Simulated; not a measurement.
Md XVI, configuration [Hg] 5f6.

All-electron calculation, scalar-relativistic Kohn-Sham, LB94 model potential, spin-polarised, spherical densities, finite nucleus; open shells are filled with parallel spins first (spin-orbit coupling, left out, can overturn this in heavy ions); Fermi nuclear charge, rms radius 5.89 fm (estimated from 0.836 A^(1/3) + 0.57 fm). Program: a radial shooting solver on a logarithmic mesh with Libxc functionals.

Energy parts (eV):
part                   energy
kinetic            1191513.11
electron-nucleus  -2473343.08
Hartree             329613.63
(The LB94 potential has no energy functional, so no total or exchange-correlation energy is given.)

Orbitals (lengths in bohr, moments of r in powers of bohr; r(90%) holds 90 % of the orbital's charge):
| orbital | occ. | eigenvalue (eV) | r(90%) | <r^2> |
|---|---|---|---|---|
| 1s up | 1 | -146956.6 | 0.0221 | 0.0001981 |
| 1s down | 1 | -146956.6 | 0.0221 | 0.0001981 |
| 2s up | 1 | -28787.13 | 0.0776 | 0.002921 |
| 2s down | 1 | -28787.19 | 0.0776 | 0.002921 |
| 2p up | 3 | -23094.72 | 0.0778 | 0.002765 |
| 2p down | 3 | -23094.77 | 0.0778 | 0.002765 |
| 3s up | 1 | -7713.643 | 0.188 | 0.01877 |
| 3s down | 1 | -7713.273 | 0.188 | 0.01876 |
| 3p up | 3 | -6167.179 | 0.201 | 0.02097 |
| 3p down | 3 | -6166.680 | 0.201 | 0.02097 |
| 3d up | 5 | -5013.108 | 0.190 | 0.01763 |
| 3d down | 5 | -5012.778 | 0.190 | 0.01762 |
| 4s up | 1 | -2291.644 | 0.392 | 0.08504 |
| 4s down | 1 | -2290.635 | 0.392 | 0.08510 |
| 4p up | 3 | -1789.515 | 0.432 | 0.1020 |
| 4p down | 3 | -1788.889 | 0.432 | 0.1021 |
| 4d up | 5 | -1350.083 | 0.455 | 0.1099 |
| 4d down | 5 | -1349.539 | 0.456 | 0.1100 |
| 4f up | 7 | -909.0656 | 0.455 | 0.1028 |
| 4f down | 7 | -908.2550 | 0.456 | 0.1029 |
| 5s up | 1 | -756.5912 | 0.775 | 0.3388 |
| 5s down | 1 | -756.1571 | 0.774 | 0.3376 |
| 5p up | 3 | -591.4603 | 0.882 | 0.4347 |
| 5p down | 3 | -590.2299 | 0.879 | 0.4325 |
| 5d up | 5 | -436.7774 | 1.01 | 0.5590 |
| 5d down | 5 | -434.8433 | 1.01 | 0.5553 |
| 5f up | 6 | -288.7883 | 1.24 | 0.8040 |
| 5f down | 0 | -286.2100 | 1.23 | 0.7977 |
| 6s up | 1 | -330.6238 | 1.47 | 1.255 |
| 6s down | 1 | -327.4673 | 1.48 | 1.255 |
| 6p up | 0 | -275.9715 | 1.67 | 1.619 |
| 6p down | 0 | -272.9795 | 1.68 | 1.626 |
| 7s up | 0 | -189.2991 | 2.44 | 3.518 |
| 7s down | 0 | -187.7006 | 2.45 | 3.556 |

The highest occupied level is 5f up at -288.79 eV. The density falls to 0.001 e/bohr^3 at r = 2.13 bohr. The electron density at the nucleus is 1.499e+07 e/bohr^3 (large components only).

The calculation behind this took 0.33 s (wall time) on one thread (processor not recorded).
